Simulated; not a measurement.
Consider the formal exchange of groups at a B–S bond: `[SiH3]SB1BC1` + `C=C(C)F` → `FB1BC1` + `C=C(C)S[SiH3]`.

Program: an electronic-structure code. Geometries: PBE0-D4/def2-TZVP. ΔE: electronic, gas phase. CCSD(T)/CBS is the MP2 limit (def2-TZVPP, def2-QZVPP) plus CCSD(T) − MP2 in def2-TZVPP, frozen cores. One conformer a species, not always the lowest.

```json
{"species": "`[SiH3]SB1BC1`", "CCSD(T)/CBS(def2) energy (Eh)": "-778.07168"}
{"species": "`C=C(C)F`", "CCSD(T)/CBS(def2) energy (Eh)": "-216.93493"}
{"species": "`FB1BC1`", "CCSD(T)/CBS(def2) energy (Eh)": "-189.21287"}
{"species": "`C=C(C)S[SiH3]`", "CCSD(T)/CBS(def2) energy (Eh)": "-805.82304"}
```

(1) Work out ΔE.

Largest T1 diagnostic among the species: 0.014.

## Answers

(1) ΔE = (-189.21287) + (-805.82304) − (-778.07168) − (-216.93493) = -0.02930 Eh = -18.4 kcal/mol.

The D4 term adds −0.9 kcal/mol with B3LYP and −0.5 kcal/mol with PBE0; it sums over pairs of atoms, weighted by their polarisabilities, and B3LYP, whose exchange is more repulsive, gets the larger term. In def2-TZVPP, CCSD(T) changes the Hartree–Fock value by −3.0 kcal/mol (the triples alone add −0.6 kcal/mol) and MP2 changes it by −5.3 kcal/mol.

B3LYP here is the variant with VWN-RPA as its local correlation; programs differ in this.

Wall-clock times of runs on species here (7 to 13 atoms): PBE0-D4/def2-TZVPP single point (4 runs), 1.4 to 4.5 s each; CCSD(T)/def2-TZVPP single point (4 runs), 23 s to 4.2 min each. They ran on 2 to 4 threads of Arm Neoverse V1 (where recorded). Some hosts were shared, and the program was a development build.
